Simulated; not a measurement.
Gas-phase electronic energies from the program, PBE0-D4/def2-TZVP geometries. CCSD(T)/CBS adds triple-zeta CCSD(T) − MP2 to the extrapolated MP2 energy (def2 sets, frozen cores). This one scheme is used for every species. DFT in def2-TZVPP. B3LYP here is the variant with VWN-RPA as its local correlation; programs differ in this. HSE06 is defined as in plane-wave codes. For Ge outer-core shells are correlated without core-valence functions, which leaves a few kJ/mol of doubt a bond. Scalar relativity is left out up to krypton. Each species was taken in one conformer, which may not be the lowest.

`[CH3][Ge]([CH3])([CH3])[F]` + H₂O → `[CH3][Ge]([CH3])([OH])[F]` + CH₄  (formal hydrolysis of a Ge–C bond)

**Question.** Is it downhill or uphill in electronic energy at CCSD(T)/CBS, and by how much? (An estimate is asked.)

**Answer.** Computed: Downhill: ΔE = -13.8 kcal/mol.

**Question.** What do these levels give: B97M-V, HSE06-D4, B2PLYP, PBE-QIDH, B3LYP, r2SCAN0, HSE06, BHLYP, CAM-B3LYP, CCSD/def2-SVP, SCS-MP2/def2-TZVPP, MP2/CBS(def2)? (Estimate.)

**Answer.** Computed: B97M-V -16.9, HSE06-D4 -13.8, B2PLYP -16.1, PBE-QIDH -14.5, B3LYP -16.4, r2SCAN0 -15.4, HSE06 -14.3, BHLYP -16.7, CAM-B3LYP -16.6, CCSD/def2-SVP -17.5, SCS-MP2/def2-TZVPP -15.4, MP2/CBS(def2) -13.7 kcal/mol.

**Question.** What do rigid-rotor, harmonic-oscillator terms from PBE0-D4/def2-TZVP frequencies (298.15 K, 1 bar) make of the CCSD(T)/CBS value? (Estimate.)

**Answer.** Computed: ΔZPE = +0.4 kcal/mol, ΔH = -13.7 kcal/mol, ΔS = -2 J/(mol·K), ΔG = -13.5 kcal/mol.

Largest T1 diagnostic among the species: 0.011.

Leaving LDA and LC-ωPBE aside and taking each functional with its dispersion term where it has one, the values spread over 3.1 kcal/mol, from B97M-V to PBE0-D4. In def2-TZVPP, CCSD(T) changes the Hartree–Fock value by +3.7 kcal/mol (the triples alone add +0.1 kcal/mol) and MP2 changes it by +3.8 kcal/mol.

Wall times of runs on species here (3 to 14 atoms): PBE0-D4/def2-TZVPP single point (4 runs), 0.2 to 6 s each on 2 to 4 threads; LC-wPBE/def2-TZVPP single point (2 runs), 3.2 to 4.3 s each on 2 to 4 threads; PBE0-D4/def2-TZVP relaxation (4 runs), 0.8 to 25 s each on 2 to 4 threads, plus one NVIDIA H100 GPU for one of the runs; PBE0-D4/def2-TZVP vibrational analysis (4 runs), 0.8 s to 3.9 min each on 2 to 4 threads, plus one NVIDIA H100 GPU for one of the runs. They ran on AMD EPYC 7R13 or Arm Neoverse V2 (where recorded). Some hosts and some GPUs were shared, and the program was a development build.
